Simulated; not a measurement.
Species: InHF2, charge 0, singlet. InHF2 (SMILES [F][InH][F]).
B3LYP-D3(BJ)/def2-TZVP minimum from the program:
```
In
F 1 1.9484
F 1 1.9484 2 106.84
H 1 1.6859 2 126.58 3 -180.00
```
Charge 0, spin multiplicity 1.

Total energies in def2-TZVPP, 18 correlated electrons, 11 frozen orbitals. UHF or UKS for unpaired electrons; spin-orbit terms are left out. Correlated methods leave the cores frozen (noble-gas shells, and filled d and f shells in the p block). Past Kr the def2 sets carry scalar-relativistic core potentials. Spin-orbit terms, left out, reach several kcal/mol for Br and I, and more for heavier atoms.

```
method    program  energy (Eh)  minus CCSDT(Q) (mEh)
--------  -------  -----------  --------------------
HF        unnamed   -388.80838                606.37
MP2       unnamed   -389.39552                 19.23
CCSD      unnamed   -389.39677                 17.97
CCSD(T)   unnamed   -389.41363                  1.11
CCSDT(Q)  unnamed   -389.41475                  0.00
```

Rough core times of the program's runs on a shared machine: CCSD(T) under 20 s, CCSDT(Q) 20 min.
